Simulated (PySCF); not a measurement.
# Spin-rotation constants: `CCCC[C@@H](F)Cl`, C$_{5}$H$_{10}$ClF

Geometry:
| atom | x (Å) | y (Å) | z (Å) |
| --- | --- | --- | --- |
| C1 | -2.561 | -0.069 | 0.414 |
| C2 | -1.278 | -0.381 | -0.347 |
| C3 | -0.052 | 0.175 | 0.373 |
| C4 | 1.239 | -0.148 | -0.381 |
| C5 | 2.450 | 0.393 | 0.354 |
| F6 | 2.600 | -0.228 | 1.555 |
| Cl7 | 3.945 | 0.119 | -0.588 |
| H8 | -3.423 | -0.475 | -0.108 |
| H9 | -2.525 | -0.505 | 1.410 |
| H10 | -2.695 | 1.005 | 0.515 |
| H11 | -1.174 | -1.462 | -0.455 |
| H12 | -1.336 | 0.048 | -1.350 |
| H13 | 0.004 | -0.251 | 1.376 |
| H14 | -0.151 | 1.258 | 0.474 |
| H15 | 1.215 | 0.292 | -1.378 |
| H16 | 1.349 | -1.229 | -0.483 |
| H17 | 2.385 | 1.469 | 0.558 |

Computed, not measured: PySCF 2.14.0, GIAO OLYP/cc-pVDZ magnetisability, rotational g tensor and spin-rotation constants, non-relativistic, gas phase. Geometry: GFN2-xTB.

**Question.** Give the nuclear spin-rotation constants along the inertial axes (H = +C I·J) beside the isotropic shieldings.

**Answer.** Rotational constants 5.8970, 0.7671, 0.7047 GHz. A star marks the isotopologue with that one atom substituted, in its own axes.
```tsv
atom	isotope	Caa (kHz)	Cbb (kHz)	Ccc (kHz)	mean (kHz)	σ (ppm)
F6	19F	4.001	0.710	0.669	1.793	323.1
Cl7	35Cl	0.855	0.193	0.262	0.436	714.9
H8	1H	-0.155	-0.058	-0.067	-0.093	30.5
H9	1H	-0.652	0.006	-0.070	-0.239	30.9
H10	1H	-0.647	-0.091	0.018	-0.240	30.9
H11	1H	-0.645	-0.089	0.023	-0.237	30.4
H12	1H	-0.647	0.011	-0.068	-0.235	30.4
H13	1H	-0.621	0.013	-0.072	-0.227	30.2
H14	1H	-0.619	-0.095	0.021	-0.231	30.6
H15	1H	-0.664	0.018	-0.072	-0.239	30.0
H16	1H	-0.657	-0.094	0.034	-0.239	29.7
H17	1H	-0.545	-0.075	0.054	-0.189	25.5
C1	13C*	0.697	0.101	0.096	0.298	176.6
C2	13C*	0.840	0.115	0.108	0.354	163.9
C3	13C*	0.855	0.127	0.114	0.365	158.8
C4	13C*	0.875	0.138	0.139	0.384	147.4
C5	13C*	1.589	0.185	0.214	0.663	82.1
```
For the geometry as given, no vibrational averaging.

The PySCF run behind this (17 atoms in its input) took 38 s (wall time) on one thread of Arm Neoverse V1, with a peak memory of 0.58 GiB. The host was shared with other jobs.
